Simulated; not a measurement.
Total energies of GeCl(vinyl)3 (C6H9ClGe) from the program at PBE0-D4/def2-SVP, gas phase (1 Eh = 27.2114 eV = 2625.5 kJ/mol). The reference geometry is relaxed at B3LYP-D4/def2-SVP.

```xyz
17

Ge   -0.004    0.000   -0.006
Cl    0.230   -0.216    2.169
C     0.279   -1.761   -0.789
C     0.567   -2.857   -0.079
H     0.190   -1.834   -1.881
H     0.664   -2.825    1.011
H     0.718   -3.831   -0.558
C     1.340    1.278   -0.600
C     2.218    1.872    0.213
H     1.358    1.509   -1.674
H     2.231    1.669    1.289
H     2.960    2.587   -0.161
C    -1.811    0.651   -0.325
C    -2.694    0.912    0.644
H    -2.100    0.805   -1.374
H    -2.444    0.768    1.700
H    -3.704    1.274    0.422
```

| state | geometry | energy (Eh) |
| --- | --- | --- |
| charge 0 singlet | reference | -2769.97213 |
| charge -1 doublet | reference | -2769.93289 |
| free Ge atom (triplet) | – | -2076.39507 |
| free Cl atom (doublet) | – | -459.83853 |
| free C atom (triplet) | – | -37.76066 |
| free H atom (doublet) | – | -0.50029 |

(1) Work out the vertical electron affinity, to the doublet.

(2) What is the binding energy per atom against free atoms?

(1) E(charge 0 singlet) − E(charge -1 doublet) = -2769.97213 − (-2769.93289) = -0.03924 Eh = -1.07 eV; negative, so the extra electron isn't bound. The basis lacks diffuse functions, which makes affinities too small.

(2) Atoms: 1 × (-2076.39507) + 1 × (-459.83853) + 6 × (-37.76066) + 9 × (-0.50029) = -2767.30017 Eh. Binding: -2767.30017 − (-2769.97213) = 2.67196 Eh = 72.71 eV, or 4.28 eV for each of 17 atoms (no zero-point energy, no counterpoise term).

At PBE0-D4/def2-SVP the highest occupied level of the charge -1 doublet lies above zero (up to 2.69 eV). By energy differences it is unbound by 1.07 eV (vertical, to the charge 0 singlet, at PBE0-D4/def2-SVP) and held by the finite basis.

Of two timed runs behind this (PBE0-D4/def2-SVP single point; inputs of 17 atoms), the shorter took 8.5 s of wall time and the longer 28 s, on 4 threads of Intel Xeon at 2.5 GHz. Launch command: `dft run in.yaml --threads 4 --pin off --events-out ev --progress --plain --max-ram 4787MiB`. The hosts were shared with other jobs. The program was a development build.
